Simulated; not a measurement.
The same path of Cl$_{4}$FHTi (7 atoms, charge 0, multiplicity 1) was run 3 times with different band settings. Lost on the way: Ti1–Cl2, F6–H7. Made: Cl2–H7.

All numbers below come from RKS BHLYP-D4/def2-SVP.

Relaxed end points:

```xyz
7
Properties=species:S:1:pos:R:3
Ti 0.008 0.000 0.040
Cl 0.296 0.000 2.234
Cl 2.054 0.000 -0.628
Cl -0.759 1.822 -0.831
Cl -0.758 -1.823 -0.831
F -2.268 0.000 0.990
H -2.084 0.001 1.893
```

```xyz
7
Properties=species:S:1:pos:R:3
Ti -0.516 0.000 -0.621
Cl -0.096 0.000 3.555
Cl 1.507 0.000 0.099
Cl -0.874 1.763 -1.804
Cl -0.873 -1.764 -1.803
F -1.596 0.000 0.727
H -1.063 0.000 2.716
```

Common settings: movable images 7; climbing image yes; optimiser quadratic models (default); force threshold 0.03 eV/Å; iteration limit 60; end points relaxed.

| run | spring | start path |
| --- | --- | --- |
| 1 | 5.0 eV/Å² | through a guess of the saddle point |
| 2 | 50.0 eV/Å² | through a guess of the saddle point |
| 3 | 5.0 eV/Å² | straight line |

(1) What does each run give, and how far can it be trusted?

Results:

(1) Run 1: converged after 14 iterations, highest image 0.641 eV above the first end. A vibrational analysis at the climbing image gives one clearly imaginary mode, 802i cm⁻¹, and a faint second one (23i cm⁻¹) that may be numerical noise or a soft torsion: probably a first-order saddle point.
Run 2: converged after 13 iterations, highest image 0.641 eV above the first end. Another band between the same ends (7 images) ends at a top of the same energy, where a vibrational analysis finds 1 clearly imaginary mode.
Run 3: converged after 10 iterations, highest image 0.641 eV above the first end. Another band between the same ends (7 images) ends at a top of the same energy, where a vibrational analysis finds 1 clearly imaginary mode.
The orbitals stay closed-shell, which can raise the energy where a bond breaks towards radicals; this wasn't checked here.

Wall-clock times: BHLYP-D4/def2-SVP relaxation (2 runs, 7 atoms), 30 to 32 s each; BHLYP-D4/def2-SVP vibrational analysis, 88 s; BHLYP-D4/def2-SVP path search (3 runs, 7 atoms), 4 to 5.7 min each. They ran on 4 threads of Arm Neoverse V1. Launch command: `dft run input.yaml --threads 4 --pin off --max-ram 5120MiB --backend cpu --events-out ev --progress --plain --runs-dir out`. Each time covers all that its run computed. The hosts were shared, so the times are rough. The program was a development build.
